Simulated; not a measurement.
Basis-set extrapolation for CH$_{6}$F$_{2}$N$_{2}$Si, SMILES `N[Si](N)(F)CF` (PBE0-D4/def2-TZVP geometry, frozen core). Multiplicity 1, RHF reference.

|  | def2-TZVPP | def2-QZVPP |
| --- | --- | --- |
| HF | -638.385927 | -638.412154 |
| MP2 correlation | -1.211388 | -1.312699 |
| CCSD(T) correlation | -1.285202 | not run |

Energies in hartree. Use E(X) = E(∞) + A·exp(−7.88·√X) for Hartree–Fock and E(X) = E(∞) + B·X^(−2.97) for correlation, with X = 3 and 4, and add CCSD(T) minus MP2 of the smaller set to the MP2 limit.

**Question.** What is the CCSD(T) energy at the basis-set limit?

**Answer.** HF limit: -638.412154 + (-0.026227) × 0.13774 = -638.41577. MP2 limit: -1.312699 + (-0.101311) × 0.74074 = -1.38774. Higher-order term: -1.285202 − (-1.211388) = -0.07381. Total: -639.87732 hartree, 5.61 eV below CCSD(T)/def2-TZVPP.

Wall times of runs on this molecule (12 atoms): PBE0-D4/def2-TZVPP single point, 14 s; CCSD(T)/def2-TZVPP single point, 8.4 min. They ran on 4 threads of Intel Xeon at 2.5 GHz. The hosts were shared with other jobs. The program was a development build.
